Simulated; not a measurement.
CH₅ClNOTa, SMILES `[CH3][Ta]([NH2])(=[O])[Cl]`. The species carries charge 0 and has multiplicity 1. Ta takes the def2 core potential.

```xyz
10

C     1.066   -0.923   -0.700
Ta   -0.702    0.249   -0.322
N    -0.558    0.884    1.528
O    -1.982   -0.886   -0.325
Cl   -0.893    1.893   -1.952
H     1.975   -0.317   -0.622
H     1.009   -1.325   -1.719
H     1.152   -1.770   -0.015
H    -1.131    0.573    2.298
H     0.064    1.622    1.829
```

**Question.** List the harmonic frequencies (cm⁻¹, unscaled) at PBE0-D4/def2-TZVP. (Best estimate.)

**Answer.** Computed: 115, 123, 135, 164, 201, 229, 376, 408, 526, 531, 574, 598, 628, 702, 1018, 1202, 1414, 1422, 1548, 3025, 3106, 3131, 3568, 3668.

**Question.** Is this a minimum?

**Answer.** Yes, all 24 modes are real.

**Question.** Give the ideal-gas thermochemistry at 298.15 K and 1 bar (rigid rotor, harmonic oscillator; point group C1, symmetry number 1).

**Answer.** Zero-point energy 169.9 kJ/mol; H(298) − E = 194.2 kJ/mol; entropy 381.6 J/(mol·K), of which translation 178.4, rotation 117.0, vibration 86.3; G(298) − E = 80.4 kJ/mol.

**Question.** And at 400, 500, 600, 800 and 1000 K?

**Answer.** 
```tsv
T (K)	H − E (kJ/mol)	S (J/mol/K)	G − E (kJ/mol)
400	207.6	420.1	39.5
500	222.2	452.6	-4.1
600	237.8	481.0	-50.8
800	271.4	529.2	-152.0
1000	307.4	569.4	-262.0
```

**Question.** Rotational constants (cm⁻¹)?

**Answer.** 0.1037, 0.05926, 0.05501.

Wall times of runs on this molecule (10 atoms): PBE0-D4/def2-TZVP relaxation, 92 s; PBE0-D4/def2-TZVP vibrational analysis, 3.3 min. They ran on 4 threads (processor not recorded). The program was a development build.
